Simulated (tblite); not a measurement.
Compound: C₅H₁₀ClSi (doublet state).
Numbering: `[CH3:1][C:2]1[CH2:3][C@H:4]([CH2:5][Cl:6])[SiH2:7]1` (hydrogens: H8, H9, H10 on C1; H11, H12 on C3; H13 on C4; H14, H15 on C5; H16, H17 on Si7)

The geometry is computed with GFN2-xTB (gas phase). This method treats the open shell by occupation alone, without spin polarisation.

**Question.** List the bond lengths, angles and torsions at this level.

**Answer.** 
```csv
bond,length (pm)
C1–C2,147.8
C2–C3,149.5
C3–C4,154.5
C4–C5,150.1
C5–Cl6,180.2
C4–Si7,193.4
C2–Si7,185.2
"C1–H8, C1–H9, C1–H10",109.2
C3–H11,109.5
C3–H12,109.4
C4–H13,109.0
C5–H14,108.9
C5–H15,109.0
Si7–H16,146.7
Si7–H17,146.6
```

Bonds in one row agree within 1 pm and their mean is given. A selection of angles:
```csv
angle,degrees
C2–C1–H8,110.8
H8–C1–H9,106.5
H8–C1–H10,109.2
C1–C2–C3,124.9
C1–C2–Si7,139.3
C3–C2–Si7,95.8
C2–C3–C4,98.4
C2–C3–H11,113.4
C2–C3–H12,112.9
C4–C3–H11,112.9
C4–C3–H12,113.2
H11–C3–H12,106.3
C3–C4–C5,114.0
C3–C4–Si7,91.0
C3–C4–H13,112.0
C5–C4–Si7,114.8
C5–C4–H13,109.0
Si7–C4–H13,115.2
C4–C5–Cl6,111.7
C4–C5–H14,111.7
C4–C5–H15,111.8
Cl6–C5–H14,105.7
Cl6–C5–H15,105.9
H14–C5–H15,109.7
C4–Si7–H16,114.9
C4–Si7–H17,114.6
C2–Si7–C4,74.8
C2–Si7–H16,119.8
C2–Si7–H17,120.0
H16–Si7–H17,108.9
```

Dihedral angles: C1–C2–C3–C4 -178° (antiperiplanar); C2–C3–C4–C5 117° (anticlinal); C3–C4–C5–Cl6 67° (synclinal); C3–C4–Si7–C2 1° (synperiplanar); C1–C2–Si7–C4 178° (antiperiplanar).

Of the pairs four or more bonds apart, Cl6···H11 is among the closest relative to their van der Waals radii: 2.97 Å, 101 % of the sum of Bondi's values. Si7 (silicon bonded to 2 C and 2 H) has angles from 74.8° to 120.0°. The 4-membered ring C2–C3–C4–Si7 has internal angles of 74.8° to 98.4°; it is planar, 0.01 Å rms from its mean plane, widest ring torsion 1°. C2 (carbon bonded to 2 C and Si) is planar (angles 139.3°, 124.9° and 95.8°, sum 360.0°, 0.01 Å off the plane of its three neighbours). The C–C distances run from 1.478 Å (C1–C2, drawn single) to 1.545 Å (C3–C4, drawn single), a spread of 0.067 Å. The C–Si distances run from 1.852 Å (C2–Si7, drawn single) to 1.934 Å (C4–Si7, drawn single), a spread of 0.082 Å.

Point group: C1 (no symmetry element, even within 0.4 Å). Its GFN2-xTB frequencies are all real (lowest 49 cm⁻¹). 3 starts were optimised and ended at 0.00, 0.42 and 0.47 kcal/mol (GFN2-xTB); the lowest of these is shown.

One conformer stands for the species.

Wall time of the runs with 17 atoms in the input: GFN2-xTB harmonic vibrations run, 0.52 s; GFN2-xTB geometry optimisation, 0.71 s. They ran on one thread of Arm Neoverse V2. Each time covers all that its run computed. The hosts were shared, so the times are rough.
